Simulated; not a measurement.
**Nudged elastic band run: BFH5NOS**

Input file:

```yaml
crystal:
  periodic: [false, false, false]
  atoms:
    - { symbol: B, position_ang: [0.142535, -0.536504, 0.220003] }
    - { symbol: "N", position_ang: [0.255804, -0.291817, 1.630398] }
    - { symbol: H, position_ang: [-0.564564, -0.274082, 2.232528] }
    - { symbol: H, position_ang: [1.085519, -0.621156, 2.120717] }
    - { symbol: F, position_ang: [1.225353, -1.00647, -0.434262] }
    - { symbol: O, position_ang: [-0.972251, -0.266306, -0.532763] }
    - { symbol: H, position_ang: [-1.643461, 0.236312, -0.023862] }
    - { symbol: S, position_ang: [-1.661021, 2.607068, 1.136967] }
    - { symbol: H, position_ang: [-1.181152, 3.012639, -0.067466] }
    - { symbol: H, position_ang: [-0.494762, 1.967817, 1.45704] }
basis:
  gaussian: { orbitals: "6-31G*" }
hamiltonian:
  xc: pbe
neb:
  order_check: false
  images: 7
  f_tol: 0.05
  max_iterations: 60
  final_atoms:
    - { symbol: B, position_ang: [-0.20287207, 0.42968592, 0.21396575] }
    - { symbol: "N", position_ang: [0.13978069, 0.16973036, 1.8317185] }
    - { symbol: H, position_ang: [-0.6936321, 0.33872382, 2.40846145] }
    - { symbol: H, position_ang: [0.44162953, -0.80564781, 1.97367613] }
    - { symbol: F, position_ang: [1.00649712, 0.16543915, -0.42282106] }
    - { symbol: O, position_ang: [-1.27892038, -0.4795924, 0.01861226] }
    - { symbol: H, position_ang: [-1.6108812, -0.37859393, -0.89277772] }
    - { symbol: S, position_ang: [-0.59853638, 2.32924536, 0.03003795] }
    - { symbol: H, position_ang: [-1.89616662, 2.25580406, 0.43152522] }
    - { symbol: H, position_ang: [0.8851014, 0.80270647, 2.14690151] }
  initial_path:
    images:
      - { positions_ang: [[0.142535, -0.536504, 0.220003], [0.255804, -0.291817, 1.630398], [-0.564564, -0.274082, 2.232528], [1.085519, -0.621156, 2.120717], [1.225353, -1.00647, -0.434262], [-0.972251, -0.266306, -0.532763], [-1.643461, 0.236312, -0.023862], [-1.661021, 2.607068, 1.136967], [-1.181152, 3.012639, -0.067466], [-0.494762, 1.967817, 1.45704]] }
      - { positions_ang: [[0.08780441, -0.42048858, 0.16872863], [0.1844059, -0.21706721, 1.70096458], [-0.65308848, -0.24042168, 2.29221304], [1.03540987, -0.41631023, 2.19374028], [1.1797106, -0.81260706, -0.49237188], [-1.05581513, -0.19026377, -0.56590972], [-1.70854656, -0.0066171, -0.12026979], [-1.27014692, 2.46344877, 1.007355], [-1.22311689, 2.90680774, 0.03163555], [-0.38461679, 1.76102012, 1.52321432]] }
      - { positions_ang: [[0.03307381, -0.30447315, 0.11745425], [0.1130078, -0.14231743, 1.77153115], [-0.74161297, -0.20676137, 2.35189807], [0.98530073, -0.21146446, 2.26676356], [1.13406819, -0.61874412, -0.55048175], [-1.13937926, -0.11422154, -0.59905644], [-1.77363213, -0.2495462, -0.21667758], [-0.87927284, 2.31982954, 0.877743], [-1.26508178, 2.80097648, 0.1307371], [-0.27447157, 1.55422324, 1.58938864]] }
      - { positions_ang: [[-0.02165678, -0.18845773, 0.06617988], [0.0416097, -0.06756764, 1.84209773], [-0.83013745, -0.17310105, 2.41158311], [0.9351916, -0.00661869, 2.33978683], [1.08842579, -0.42488118, -0.60859163], [-1.22294339, -0.0381793, -0.63220317], [-1.83871769, -0.4924753, -0.31308537], [-0.48839876, 2.1762103, 0.74813101], [-1.30704666, 2.69514523, 0.22983865], [-0.16432636, 1.34742637, 1.65556296]] }
      - { positions_ang: [[-0.07638737, -0.07244231, 0.0149055], [-0.02978839, 0.00718214, 1.91266431], [-0.91866193, -0.13944073, 2.47126815], [0.88508247, 0.19822708, 2.41281011], [1.04278338, -0.23101824, -0.6667015], [-1.30650752, 0.03786293, -0.66534989], [-1.90380326, -0.7354044, -0.40949316], [-0.09752468, 2.03259107, 0.61851901], [-1.34901155, 2.58931397, 0.32894019], [-0.05418115, 1.14062949, 1.72173728]] }
      - { positions_ang: [[-0.10800855, 0.05308975, 0.06467056], [0.01260388, 0.0478192, 1.89242786], [-0.86240447, -0.0198996, 2.45556648], [0.77421924, -0.05274164, 2.30302662], [1.03371182, -0.13190389, -0.60573139], [-1.29961073, -0.0915009, -0.49435935], [-1.83057274, -0.64620179, -0.5303143], [-0.22277761, 2.10675464, 0.47139874], [-1.48580032, 2.50593649, 0.35458645], [0.18063949, 1.05614873, 1.82802834]] }
      - { positions_ang: [[-0.13962972, 0.17862181, 0.11443562], [0.05499615, 0.08845625, 1.8721914], [-0.80614702, 0.09964154, 2.4398648], [0.663356, -0.30371036, 2.19324312], [1.02464025, -0.03278955, -0.54476128], [-1.29271395, -0.22086473, -0.32336881], [-1.75734223, -0.55699917, -0.65113544], [-0.34803053, 2.18091821, 0.32427848], [-1.62258908, 2.42255901, 0.38023271], [0.41546013, 0.97166798, 1.93431939]] }
      - { positions_ang: [[-0.17125089, 0.30415387, 0.16420069], [0.09738842, 0.12909331, 1.85195495], [-0.74988956, 0.21918268, 2.42416313], [0.55249277, -0.55467909, 2.08345963], [1.01556868, 0.0663248, -0.48379117], [-1.28581717, -0.35022856, -0.15237827], [-1.68411171, -0.46779655, -0.77195658], [-0.47328345, 2.25508178, 0.17715821], [-1.75937785, 2.33918153, 0.40587897], [0.65028076, 0.88718723, 2.04061045]] }
      - { positions_ang: [[-0.20287207, 0.42968592, 0.21396575], [0.13978069, 0.16973036, 1.8317185], [-0.6936321, 0.33872382, 2.40846145], [0.44162953, -0.80564781, 1.97367613], [1.00649712, 0.16543915, -0.42282106], [-1.27892038, -0.4795924, 0.01861226], [-1.6108812, -0.37859393, -0.89277772], [-0.59853638, 2.32924536, 0.03003795], [-1.89616662, 2.25580406, 0.43152522], [0.8851014, 0.80270647, 2.14690151]] }
```

Run as:

```bash
$ dft run input.yaml --threads 2 --pin off --max-ram 3072MiB --backend cpu --events-out ev --progress --plain --runs-dir out
```

Output, in part (warnings, iteration lines, the closing report on the highest movable image, with atoms numbered from 0):

```
NEB end point (image 0): max|allowed force component| = 2.723e-2 eV/Å (the criterion of neb.relax_end_points is 1.000e-2)
NEB end point (image 8): max|allowed force component| = 1.343e-2 eV/Å (the criterion of neb.relax_end_points is 1.000e-2)
NEB iter   1: max|band force component| = 3.587e1 eV/Å  barrier→ = 10.0291 eV  barrier← = 10.1118 eV  Δτ_max = 0.1975 Å  (255 SCF iters)
NEB iter   2: max|band force component| = 8.250e0 eV/Å  barrier→ = 3.2956 eV  barrier← = 3.3783 eV  Δτ_max = 0.2000 Å  (238 SCF iters)
NEB iter   3: max|band force component| = 4.182e0 eV/Å  barrier→ = 1.8575 eV  barrier← = 1.9401 eV  Δτ_max = 0.1987 Å  (233 SCF iters)
NEB iter   4: max|band force component| = 1.758e0 eV/Å  barrier→ = 1.1592 eV  barrier← = 1.2418 eV  Δτ_max = 0.1996 Å  (216 SCF iters)
NEB iter   5: max|band force component| = 1.535e0 eV/Å  barrier→ = 1.1327 eV  barrier← = 1.2154 eV  Δτ_max = 0.2000 Å  (201 SCF iters)
NEB iter   6: max|band force component| = 1.458e0 eV/Å  barrier→ = 1.0122 eV  barrier← = 1.0949 eV  Δτ_max = 0.2000 Å  (200 SCF iters)
NEB iter   7: max|band force component| = 1.293e0 eV/Å  barrier→ = 0.9389 eV  barrier← = 1.0216 eV  Δτ_max = 0.1984 Å  (207 SCF iters)
NEB iter   8: max|band force component| = 9.287e-1 eV/Å  barrier→ = 0.6948 eV  barrier← = 0.7775 eV  Δτ_max = 0.1983 Å  (205 SCF iters)
NEB iter   9: max|band force component| = 8.965e-1 eV/Å  barrier→ = 0.6239 eV  barrier← = 0.7066 eV  Δτ_max = 0.1003 Å  (214 SCF iters)
NEB iter  10: max|band force component| = 5.119e-1 eV/Å  barrier→ = 0.5879 eV  barrier← = 0.6705 eV  Δτ_max = 0.1005 Å  (207 SCF iters)
NEB iter  11: max|band force component| = 5.826e-1 eV/Å  barrier→ = 0.5215 eV  barrier← = 0.6042 eV  CI = image 3  Δτ_max = 0.1000 Å  (193 SCF iters)
NEB iter  12: max|band force component| = 7.632e-1 eV/Å  barrier→ = 0.5404 eV  barrier← = 0.6231 eV  CI = image 3  Δτ_max = 0.1975 Å  (196 SCF iters)
NEB iter  13: max|band force component| = 7.307e-1 eV/Å  barrier→ = 0.6030 eV  barrier← = 0.6857 eV  CI = image 3  Δτ_max = 0.1993 Å  (195 SCF iters)
NEB iter  14: max|band force component| = 1.241e0 eV/Å  barrier→ = 0.8778 eV  barrier← = 0.9605 eV  CI = image 3  Δτ_max = 0.1007 Å  (213 SCF iters)
NEB iter  15: max|band force component| = 8.582e-1 eV/Å  barrier→ = 0.9943 eV  barrier← = 1.0770 eV  CI = image 3  Δτ_max = 0.2000 Å  (200 SCF iters)
NEB iter  16: max|band force component| = 8.594e-1 eV/Å  barrier→ = 1.0448 eV  barrier← = 1.1275 eV  CI = image 3  Δτ_max = 0.2000 Å  (210 SCF iters)
NEB iter  17: max|band force component| = 5.393e-1 eV/Å  barrier→ = 1.0391 eV  barrier← = 1.1217 eV  CI = image 3  Δτ_max = 0.1931 Å  (213 SCF iters)
NEB iter  18: max|band force component| = 4.475e-1 eV/Å  barrier→ = 1.0159 eV  barrier← = 1.0986 eV  CI = image 3  Δτ_max = 0.1986 Å  (209 SCF iters)
NEB iter  19: max|band force component| = 5.398e-1 eV/Å  barrier→ = 1.0292 eV  barrier← = 1.1119 eV  CI = image 3  Δτ_max = 0.1001 Å  (200 SCF iters)
NEB iter  20: max|band force component| = 3.055e-1 eV/Å  barrier→ = 1.0056 eV  barrier← = 1.0883 eV  CI = image 3  Δτ_max = 0.1000 Å  (202 SCF iters)
NEB iter  21: max|band force component| = 2.702e-1 eV/Å  barrier→ = 1.0032 eV  barrier← = 1.0859 eV  CI = image 3  Δτ_max = 0.0998 Å  (202 SCF iters)
NEB iter  22: max|band force component| = 2.809e-1 eV/Å  barrier→ = 1.0017 eV  barrier← = 1.0844 eV  CI = image 3  Δτ_max = 0.0501 Å  (203 SCF iters)
NEB iter  23: max|band force component| = 1.630e-1 eV/Å  barrier→ = 1.0007 eV  barrier← = 1.0834 eV  CI = image 3  Δτ_max = 0.0996 Å  (204 SCF iters)
NEB iter  24: max|band force component| = 1.998e-1 eV/Å  barrier→ = 1.0002 eV  barrier← = 1.0829 eV  CI = image 3  Δτ_max = 0.0499 Å  (206 SCF iters)
NEB iter  25: max|band force component| = 2.018e-1 eV/Å  barrier→ = 1.0002 eV  barrier← = 1.0829 eV  CI = image 3  Δτ_max = 0.0500 Å  (208 SCF iters)
NEB iter  26: max|band force component| = 1.216e-1 eV/Å  barrier→ = 1.0002 eV  barrier← = 1.0829 eV  CI = image 3  Δτ_max = 0.0967 Å  (194 SCF iters)
NEB iter  27: max|band force component| = 1.197e-1 eV/Å  barrier→ = 1.0002 eV  barrier← = 1.0829 eV  CI = image 3  Δτ_max = 0.0502 Å  (189 SCF iters)
NEB iter  28: max|band force component| = 1.351e-1 eV/Å  barrier→ = 1.0002 eV  barrier← = 1.0829 eV  CI = image 3  Δτ_max = 0.0499 Å  (171 SCF iters)
NEB iter  29: max|band force component| = 1.324e-1 eV/Å  barrier→ = 1.0002 eV  barrier← = 1.0829 eV  CI = image 3  Δτ_max = 0.1007 Å  (176 SCF iters)
NEB iter  30: max|band force component| = 1.656e-1 eV/Å  barrier→ = 1.0002 eV  barrier← = 1.0829 eV  CI = image 3  Δτ_max = 0.0502 Å  (176 SCF iters)
NEB iter  31: max|band force component| = 1.683e-1 eV/Å  barrier→ = 1.0002 eV  barrier← = 1.0829 eV  CI = image 3  Δτ_max = 0.0501 Å  (177 SCF iters)
NEB iter  32: max|band force component| = 1.859e-1 eV/Å  barrier→ = 1.0002 eV  barrier← = 1.0829 eV  CI = image 3  Δτ_max = 0.0502 Å  (178 SCF iters)
NEB iter  33: max|band force component| = 1.760e-1 eV/Å  barrier→ = 1.0002 eV  barrier← = 1.0829 eV  CI = image 3  Δτ_max = 0.0997 Å  (168 SCF iters)
NEB iter  34: max|band force component| = 1.621e-1 eV/Å  barrier→ = 1.0002 eV  barrier← = 1.0829 eV  CI = image 3  Δτ_max = 0.1000 Å  (170 SCF iters)
NEB iter  35: max|band force component| = 1.640e-1 eV/Å  barrier→ = 1.0002 eV  barrier← = 1.0829 eV  CI = image 3  Δτ_max = 0.1001 Å  (165 SCF iters)
NEB iter  36: max|band force component| = 1.634e-1 eV/Å  barrier→ = 1.0002 eV  barrier← = 1.0829 eV  CI = image 3  Δτ_max = 0.1000 Å  (164 SCF iters)
NEB iter  37: max|band force component| = 1.643e-1 eV/Å  barrier→ = 1.0002 eV  barrier← = 1.0829 eV  CI = image 3  Δτ_max = 0.0500 Å  (164 SCF iters)
NEB iter  38: max|band force component| = 1.450e-1 eV/Å  barrier→ = 1.0002 eV  barrier← = 1.0829 eV  CI = image 3  Δτ_max = 0.0501 Å  (166 SCF iters)
NEB iter  39: max|band force component| = 1.057e-1 eV/Å  barrier→ = 1.0002 eV  barrier← = 1.0829 eV  CI = image 3  Δτ_max = 0.0324 Å  (167 SCF iters)
NEB iter  40: max|band force component| = 3.670e-2 eV/Å  barrier→ = 1.0002 eV  barrier← = 1.0829 eV  CI = image 3  Δτ_max = 0.0000 Å  (363 SCF iters)
Total energy: -17836.75516847 eV, -655.4886622544 hartree
Atom 0 at    -0.013745    -0.054340     0.178643 Å, force    -0.000047    -0.000065    -0.000123 eV/Å
Atom 1 at    -0.049927     0.045928     1.734413 Å, force    -0.000144     0.000088    -0.000066 eV/Å
Atom 2 at    -0.819260    -0.439799     2.210822 Å, force     0.000041    -0.000053     0.000067 eV/Å
Atom 3 at     0.843898    -0.210979     2.172389 Å, force     0.000030    -0.000011    -0.000008 eV/Å
Atom 4 at     1.213249    -0.260228    -0.321501 Å, force    -0.000022    -0.000003     0.000047 eV/Å
Atom 5 at    -1.102507    -0.488758    -0.532534 Å, force     0.000114     0.000050     0.000035 eV/Å
Atom 6 at    -1.951971    -0.193884    -0.158310 Å, force    -0.000012    -0.000007     0.000034 eV/Å
Atom 7 at    -0.200627     2.528161     0.424668 Å, force     0.000011     0.000028    -0.000006 eV/Å
Atom 8 at    -1.560979     2.599098     0.396980 Å, force    -0.000002    -0.000001    -0.000005 eV/Å
Atom 9 at    -0.166132     1.302302     1.633729 Å, force     0.000031    -0.000026     0.000024 eV/Å
Dipole moment:    -0.481112    -0.735365     0.852690 e Å
```

The forces met the threshold. A vibrational analysis at the climbing image gives one clearly imaginary mode, 945i cm⁻¹: a first-order saddle point. The orbitals stay closed-shell, which can raise the energy where a bond breaks towards radicals; this wasn't checked here.

Final band (atoms are numbered from 1 in the order of the input):

```tsv
image	path coordinate (Å)	energy (eV)	S8–H10 (Å)	B1–S8 (Å)	N2–H10 (Å)
0	0.00	0.00	1.37	3.74	2.39
1	1.06	0.05	1.37	3.72	2.31
2	2.12	0.14	1.38	3.51	2.10
3	3.18	1.00	1.72	2.60	1.27
4	3.84	0.38	2.21	2.09	1.05
5	4.50	0.07	2.65	1.96	1.03
6	5.15	-0.04	2.78	1.95	1.03
7	5.81	-0.07	2.84	1.95	1.03
8	6.47	-0.08	3.00	1.95	1.03
```

The run took 6.5 min on 2 threads of Arm Neoverse V2, with other jobs on the host, peak memory 0.13 GiB.
